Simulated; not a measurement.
Question: Ra3+, 85 electrons, occupied as [Hg] 6p5. Method: scalar-relativistic Kohn-Sham, Slater X-alpha with alpha = 0.824, spin-unpolarised, spherical densities, finite nucleus; Fermi nuclear charge, rms radius 5.7211 fm; computed with a radial shooting solver on a logarithmic mesh with Libxc functionals. Some entries of the table are withheld. Estimate them.

| orbital | occ. | eigenvalue (hartree) | <r^2> (bohr^2) |
|---|---|---|---|
| 1s | 2 | -3832.807 | 0.0002962 |
| 2s | 2 | -706.5950 | (1) |
| 2p | 6 | -596.4264 | 0.003885 |
| 3s | 2 | -176.3934 | 0.02845 |
| 3p | 6 | (2) | 0.03001 |
| 3d | 10 | -116.5460 | 0.02489 |
| 4s | 2 | (3) | 0.1328 |
| 4p | 6 | -33.99439 | 0.1534 |
| 4d | 10 | -23.10019 | 0.1685 |
| 4f | 14 | (4) | 0.1743 |
| 5s | 2 | -10.00326 | 0.5916 |
| 5p | 6 | -6.93907 | 0.7539 |
| 5d | 10 | -3.57575 | 1.098 |
| 6s | 2 | -2.21483 | 2.941 |
| 6p | 5 | -1.48457 | 4.292 |

Answer: 
(1) 2s <r^2> (bohr^2): 0.004445
(2) 3p eigenvalue (hartree): -145.3971
(3) 4s eigenvalue (hartree): -44.16476
(4) 4f eigenvalue (hartree): -11.30788

Run time: the calculation behind this took 0.21 s of wall time on one thread (processor not recorded).
